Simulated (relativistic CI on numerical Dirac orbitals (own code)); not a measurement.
## Po³⁺: what numerical and physical settings do to a radial Dirac CI calculation

Reference input:

```
atom Po  Z=84  charge=3  electrons=81
nucleus A=209  rms_radius_fm=5.5628
hamiltonian dirac-coulomb  breit=on  qed=on  c_scale=1
orbitals kli  potential=per-configuration
slater_scale 1
correlation none
mixing on
grid step=0.0125 r_max=80.9
scf mixing=0.4 start=green max_iterations=150 tolerance=2e-08 node_fill=0.05
configurations
  [Xe] 4f14 5d10 6s2 6p
  [Xe] 4f14 5d10 6s 6p2
  [Xe] 4f14 5d10 6s2 6d
  [Xe] 4f14 5d10 6p3
  [Xe] 4f14 5d10 6s2 7s
end
```

Computed lowest total energy -22183.45998 Ha, first excitation 27628.8 cm⁻¹, 60 SCF steps. Runs with settings changed; * marks those that are bad on purpose (the QED terms keep the true α when c is scaled):

```tsv
Changed	Outcome	Lowest level	ΔE (Ha)	First excitation (cm⁻¹)	SCF steps	Message
grid step 0.04	converged	6s²6p ²P°1/2	0.000885	27628.7	60	
start potential thomas-fermi, Slater scale 0.6, node fill of the KLI weights 0.5	converged	6s²6p ²P°1/2	0.0738	29426.6	59	
iteration limit 30, SCF mixing 0.2, node fill of the KLI weights 0.2	converged	6s²6p ²P°1/2	-0.00413	28094.1	70	
SCF tolerance 0.3 *	converged	6s²6p ²P°1/2	0.609	28751.3	15	
speed of light × 0.05 *	not converged				1	SCF of 1s2 2s2 2p6 3s2 3p6 3d10 4s2 4p6 4d10 4f14 5s2 5p6 5d10 6s2 6p stopped: an orbital could not be found
```

With so few configurations and no correlation, terms lie too far apart (by 10 to 50 % near neutrality), their order can be wrong, and levels of other configurations are missing.
